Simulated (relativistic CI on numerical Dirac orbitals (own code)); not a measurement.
Method of calculation: Dirac-Coulomb-Breit CI, separate exchange-only KLI orbitals for each configuration, a model potential for QED, unscaled Slater integrals (own radial code, finite nucleus).

The strongest absorption lines from the ground level of an ion, among the configurations computed and to levels below about 678 eV (vacuum wavelength in nm, gf): 3.4662 (0.0027), 4.4995 (3.2), 5.4825 (1.2).

Q: Which ion is it?
A. Md³⁵⁺
B. Md³⁹⁺
C. Md³⁷⁺
D. Cf³⁴⁺

A: C. Md³⁷⁺ has 64 electrons and the ground level 4f14 5s2 5p2 3P_0; the strongest line goes to 4f14 5s2 5p 5d 3D°_1. The pattern of lines fixes the number of electrons, and along that sequence the line energies rise steadily with the charge (about as its square where n changes within one kind of shell, about linearly where n is kept but much faster in heavy ions where fine structure, which grows about as Z⁴, sets the gap, and irregularly where shells cross), which fixes Z. Configurations outside the model, such as inner-shell arrays, can give stronger lines. At this charge energies of transitions that change n are usually good to better than 1 %, and those within a shell (Δn = 0) to a few per cent.

LS names give the leading component of a level, which can be under half, so a name can repeat, a term be missing and a line seem to break the LS rules.

Cost: the run behind this needed 1.8 s (wall time) on one thread (processor not recorded).
